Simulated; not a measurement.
Lr+, configuration [Rn] 5f14 7p2 (not the ground configuration).

All-electron calculation, scalar-relativistic Kohn-Sham, PBE, spin-polarised, spherical densities, point nucleus; open shells are filled with parallel spins first (spin-orbit coupling, left out, can overturn this in heavy ions). Program: a radial shooting solver on a logarithmic mesh with Libxc functionals.

Energy parts (hartree):
part                       energy
total                 -37548.6713
kinetic                47050.7112
electron-nucleus      -97694.9437
Hartree                13678.0272
exchange-correlation    -582.4661

Orbitals (lengths in bohr, moments of r in powers of bohr; r(max) is where P^2 peaks):
orbital  occ.  eigenvalue (hartree)   <1/r>    r(max)
1s up       1             -5672.724   154.8  0.006451
1s down     1             -5672.723   154.8  0.006451
2s up       1             -1110.257   36.47   0.04001
2s down     1             -1110.257   36.47   0.04001
2p up       3             -876.0434   27.99   0.03566
2p down     3             -876.0431   27.99   0.03566
3s up       1             -290.2796   13.22    0.1145
3s down     1             -290.2795   13.22    0.1145
3p up       3             -226.9799   10.90    0.1206
3p down     3             -226.9797   10.90    0.1206
3d up       5             -182.2136   9.951   0.09921
3d down     5             -182.2134   9.951   0.09921
4s up       1             -78.92271   5.788    0.2538
4s down     1             -78.92242   5.788    0.2538
4p up       3             -58.39399   4.888    0.2777
4p down     3             -58.39368   4.888    0.2777
4d up       5             -41.32977   4.401    0.2801
4d down     5             -41.32944   4.401    0.2801
4f up       7             -24.41025   4.059    0.2385
4f down     7             -24.40995   4.059    0.2385
5s up       1             -18.79135   2.694    0.5133
5s down     1             -18.79078   2.694    0.5133
5p up       3             -12.16199   2.259    0.5789
5p down     3             -12.16153   2.259    0.5789
5d up       5              -6.23525   1.902    0.6430
5d down     5              -6.23459   1.903    0.6430
5f up       7              -0.86000   1.349    0.7626
5f down     7              -0.85800   1.350    0.7625
6s up       1              -3.04400   1.141     1.069
6s down     1              -3.04096   1.142     1.069
6p up       3              -1.52047  0.8652     1.314
6p down     3              -1.51600  0.8662     1.314
7p up       2              -0.29714  0.2916     3.787

The highest occupied level is 7p up at -8.086 eV. Summed over all electrons, <r^2> = 86.01 bohr^2, which gives a Langevin (diamagnetic) susceptibility term of -68.1 x 10^-6 cm^3/mol. The density falls to 0.001 e/bohr^3 at r = 5.28 bohr. Spin moment in Bohr magnetons: 2.

Timing: the run behind this took 0.54 s of wall time on one thread (processor not recorded).
